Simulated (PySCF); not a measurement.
Ranking problems on computed properties.

All species are isolated and taken at one optimised geometry, non-relativistic unless stated; the electronic structure was computed with PySCF and density fitting.

Dipoles, sizes and rotational constants follow the conformer. The torsions of the flexible species, by atom-mapped SMILES:
- `[CH3:1][CH:2]([CH3:3])[S:4][C@@H:5]1[CH2:6][Si@@H:7]1[CH2:8][C:9]#[N:10]`: C1–C2–S4–C5 -68°, C2–S4–C5–C6 174°, C6–Si7–C8–C9 98°
- `[CH2:1]=[C:2]([C:3]#[N:4])[CH2:5][SiH2:6][SiH2:7][SiH2:8][Cl:9]`: C1–C2–C5–Si6 104°, C2–C5–Si6–Si7 64°, C5–Si6–Si7–Si8 39°, Si6–Si7–Si8–Cl9 8°
- `[CH2:1]=[CH:2][c:3]1[n:4][c:5]([CH2:6][O:7][SiH3:8])[n:9][o:10]1`: C1–C2–C3–N4 2°, N4–C5–C6–O7 -41°, C5–C6–O7–Si8 33°
- `[CH3:1][O:2][C:3](=[O:4])[c:5]1[cH:6][n:7][cH:8][n:9]1[SiH3:10]`: C1–O2–C3–O4 0°, O2–C3–C5–C6 0°
- `[CH3:1][O:2][Si@H:3]([CH:4]=[O:5])/[N:6]=[C:7](/[CH3:8])[C:9]#[N:10]`: C1–O2–Si3–C4 -52°, O2–Si3–C4–O5 30°, O2–Si3–N6–C7 -2°
- `[CH3:1][CH2:2][C@@H:3]1[SiH2:4][Si@@H:5]([CH2:6][Cl:7])[C@H:8]1[F:9]`: C1–C2–C3–Si4 -71°, Si4–Si5–C6–Cl7 -85°
- `[CH3:1][CH:2]([CH3:3])/[CH:4]=[CH:5]/[SiH2:6][SiH3:7]`: C1–C2–C4–C5 120°, C4–C5–Si6–Si7 112°
- `[CH2:1]=[C:2]([CH3:3])[Si:4]([CH3:5])([CH3:6])[SiH3:7]`: C1–C2–Si4–C5 -141°
- `[F:1][C:2]([F:3])=[C:4]([F:5])/[CH:6]=[CH:7]\[O:8][SiH3:9]`: C2–C4–C6–C7 180°, C6–C7–O8–Si9 180°
- `[H]/[N:7]=[CH:6]/[C:5]([O:4][SiH2:3][O:2][CH3:1])=[CH:8]/[C:9]#[N:10]`: C1–O2–Si3–O4 -178°, O2–Si3–O4–C5 -53°, Si3–O4–C5–C6 55°, O4–C5–C6–N7 179°

The conformers of `C[C@@H]1CC[C@@H](C(C)(F)F)C1` aren't listed.

Question: Rank by HOMO–LUMO gap, highest first (PBE0/pcSseg-1 at GFN2-xTB geometries).
A. `COC(=O)c1cncn1[SiH3]`
B. `CO[Si@H](C=O)/N=C(/C)C#N`
C. `CC(C)S[C@@H]1C[Si@@H]1CC#N`
D. `C=C(C#N)C[SiH2][SiH2][SiH2]Cl`
E. `C=CC1=NC(CO[SiH3])=NO1`

Answer: D (6.27 eV), C (6.12 eV), A (5.92 eV), E (5.78 eV), B (4.57 eV).

Question: Rank by dipole moment, lowest first (PBE0/pcSseg-1 at GFN2-xTB geometries).
A. `c1(C(OC)=O)cncn1[SiH3]`
B. `C=C(C)[Si]([SiH3])(C)C`
C. `CC(C)/C=C/[SiH2][SiH3]`
D. `CO[Si@H](C=O)/N=C(/C)C#N`
E. `CC[C@@H]1[SiH2][Si@@H](CCl)[C@H]1F`

Answer: B (0.92 D), C (1.27 D), E (2.23 D), D (2.58 D), A (2.79 D).

Question: Rank by HOMO energy, highest first (PBE0/pcSseg-1 at GFN2-xTB geometries).
A. `CC[C@@H]1[SiH2][Si@@H](CCl)[C@H]1F`
B. `FC(F)=C(F)/C=C\O[SiH3]`
C. `c1(CO[SiH3])nc(on1)C=C`
D. `C[C@@H]1CC[C@@H](C(C)(F)F)C1`
E. `CO[Si@H](C=O)/N=C(/C)C#N`

Answer: B (-6.25 eV), E (-6.93 eV), A (-7.55 eV), C (-7.85 eV), D (-8.86 eV).

Question: By how much do the two ends of that ranking differ?

Answer: By 2.61 eV, between `FC(F)=C(F)/C=C\O[SiH3]` and `C[C@@H]1CC[C@@H](C(C)(F)F)C1`.

Question: Rank by smallest rotational constant, highest first (GFN2-xTB).
A. `CC[C@@H]1[SiH2][Si@@H](CCl)[C@H]1F`
B. `COC(=O)c1cncn1[SiH3]`
C. `CO[Si@H](C=O)/N=C(/C)C#N`
D. `[H]/N=C/C(=C/C#N)O[SiH2]OC`
E. `C[Si](C)(C(C)=C)[SiH3]`

Answer: E (1.131 GHz), B (0.650 GHz), C (0.585 GHz), D (0.504 GHz), A (0.417 GHz).

Cost: 11 timed runs behind this (PBE0/pcSseg-1 NMR shielding; inputs of 14 to 24 atoms) took 31 s to 3.1 min of wall time each (median 87 s), on one thread of various Arm Neoverse and Intel Xeon processors. The hosts were shared, so the times are rough.
